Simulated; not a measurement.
Reaction (formal exchange of groups at a Ga–O bond): `[OH][Ga]([OH])[O][SiH3]` + `CF` → `[OH][Ga]([OH])[CH2]F` + `O[SiH3]`

Calculated with an electronic-structure code (gas phase, PBE0-D4/def2-TZVP geometries, no zero-point term in ΔE). CCSD(T)/CBS is the MP2 limit (def2-TZVPP, def2-QZVPP) plus CCSD(T) − MP2 in def2-TZVPP, frozen cores. This one scheme is used for every species. Functionals use def2-TZVPP. B3LYP here is the variant with VWN-RPA as its local correlation; programs differ in this. For Ga outer-core shells are correlated without core-valence functions, which leaves a few kJ/mol of doubt a bond. Scalar relativity is left out up to krypton. Each species was taken in one conformer, which may not be the lowest.

```
             level  ΔE (kJ/mol)
            PBE-D4         76.9
           PBE0-D4         85.5
          B3LYP-D4         90.7
           ωB97X-V         91.4
     HF/def2-TZVPP        116.7
    MP2/def2-TZVPP        101.2
SCS-MP2/def2-TZVPP        104.7
   CCSD/def2-TZVPP        100.3
```

Q: What does CCSD(T)/CBS give? (An estimate is asked.)

A: The calculation gave: +92.0 kJ/mol. The listed levels differ from it by -15.1, -6.5, -1.3, -0.6, 24.7, 9.2, 12.7, 8.3 kJ/mol.

Largest T1 diagnostic among the species: 0.014.

In def2-TZVPP, CCSD(T) changes the Hartree–Fock value by −18.1 kJ/mol (the triples alone add −1.8 kJ/mol) and MP2 changes it by −15.5 kJ/mol. From PBE to PBE0 (25 % exact exchange), in def2-TZVPP and without D4, ΔE moves by +8.7 kJ/mol.

CCSD(T)/CBS has its own doubt, a few kJ/mol and more with outer-core shells, so smaller differences from it don't rank the levels.

Wall-clock times of runs on species here (5 to 10 atoms): PBE-D4/def2-TZVPP single point (4 runs), 0.7 to 3.5 s each on 2 to 4 threads; wB97X-V/def2-TZVPP single point (4 runs), 1.8 to 12 s each on 2 to 4 threads; MP2/def2-QZVPP single point (3 runs), 4.3 to 18 s each on 2 to 4 threads, plus one NVIDIA H100 GPU for one of the runs; CCSD(T)/def2-QZVPP single point, 16 s on 2 threads. They ran on AMD EPYC 7R13 or Arm Neoverse V2 (where recorded). Some hosts and some GPUs were shared with other jobs. The program was a development build.
